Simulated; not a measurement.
Ac5+, 84 electrons, occupied as [Hg] 6p4. Method: scalar-relativistic Kohn-Sham, LDA (Slater exchange, VWN5 correlation), spin-polarised, spherical densities, point nucleus; open shells are filled with parallel spins first (spin-orbit coupling, left out, can overturn this in heavy ions); computed with a radial shooting solver on a logarithmic mesh with Libxc functionals.

Local quantities along the radius. ELF = 1/(1 + alpha^2) is the electron localisation function; alpha = (tau - tau_W)/tau_unif compares the Pauli kinetic energy density with that of the uniform gas (summed over spins); 4 pi r^2 rho is in e/bohr; s = |grad rho|/(2 (3 pi^2)^(1/3) rho^(4/3)) is the reduced gradient. tau is taken from the large components.

r (bohr)    ELF    alpha  4 pi r^2 rho       s
0.000875  1.000  0.02023         15.63   1.004
0.00101   1.000  0.02135         18.98  0.9321
0.001176  0.999  0.02278         23.20  0.8665
0.001359  0.999  0.02444         27.93  0.8135
0.001569  0.999  0.02646         33.46  0.7685
0.001812  0.999  0.02896         39.84  0.7310
0.002109  0.999  0.03228         47.55  0.6988
0.002436  0.999  0.03629         55.77  0.6749
0.002813  0.998  0.04142         64.81  0.6571
0.003275  0.998  0.04856         75.08  0.6445
0.003783  0.997  0.05760         85.24  0.6384
0.004368  0.995  0.06985         95.44  0.6379
0.005086  0.992  0.08795         105.7  0.6434
0.005873  0.988   0.1125         114.3  0.6542
0.006783  0.979   0.1482         121.1  0.6703
0.007834  0.961   0.2013         125.6  0.6905
0.00912   0.924   0.2870         127.3  0.7142
0.01053   0.855   0.4115         125.9  0.7340
0.01216   0.738   0.5957         122.2  0.7425
0.01416   0.573   0.8640         117.2  0.7243
0.01635   0.429    1.154         113.2  0.6657
0.01889   0.347    1.371         112.2  0.5627
0.02199   0.343    1.384         116.6  0.4316
0.02539   0.415    1.188         126.6  0.3313
0.02932   0.537   0.9276         141.3  0.2840
0.03387   0.658   0.7209         157.1  0.2890
0.03943   0.732   0.6047         169.7  0.3328
0.04553   0.738   0.5959         173.0  0.3921
0.05258   0.672   0.6992         166.2  0.4497
0.06122   0.524   0.9531         151.9  0.4748
0.0707    0.387    1.258         139.8  0.4238
0.08165   0.354    1.350         137.0  0.3067
0.09505   0.457    1.090         146.7  0.2133
0.1098    0.611   0.7984         160.2  0.2181
0.1268    0.701   0.6526         165.0  0.2912
0.1464    0.681   0.6846         152.7  0.3917
0.1704    0.514   0.9732         126.2  0.4678
0.1968    0.328    1.430         104.3  0.4087
0.2273    0.325    1.440         99.09  0.2301
0.2647    0.520   0.9606         109.0  0.1534
0.3056    0.682   0.6825         116.7  0.2213
0.353     0.714   0.6326         108.6  0.3435
0.4109    0.617   0.7883         84.30  0.4824
0.4746    0.426    1.160         59.36  0.5565
0.5481    0.316    1.470         43.43  0.4788
0.633     0.411    1.198         37.05  0.3499
0.7369    0.606   0.8072         33.75  0.3551
0.851     0.659   0.7195         28.69  0.4592
0.9828    0.575   0.8605         21.67  0.5825
1.144     0.430    1.152         14.87  0.6637
1.321     0.381    1.274         10.50  0.6626
1.526     0.473    1.056         7.760  0.6675
1.777     0.631   0.7639         5.524  0.7988
2.052     0.703   0.6495         3.559   1.091
2.369     0.656   0.7240         1.906   1.613
2.736     0.471    1.060        0.8098   2.547
3.186     0.191    2.061        0.2449   4.469
3.679     0.040    4.901       0.05750   8.339
4.249     0.005    14.80      0.009526   17.29
4.946     0.000    63.38     0.0009285   42.73

On this mesh the ELF has minima near r = 0.022, 0.082, 0.23, 0.55, 1.3 bohr, which separate the shells, and maxima near 0.046 (0.74), 0.13 (0.70), 0.35 (0.71), 0.85 (0.66), 2.1 (0.70).

Time and hardware: the calculation behind this took 0.31 s (wall time) on one thread (processor not recorded).
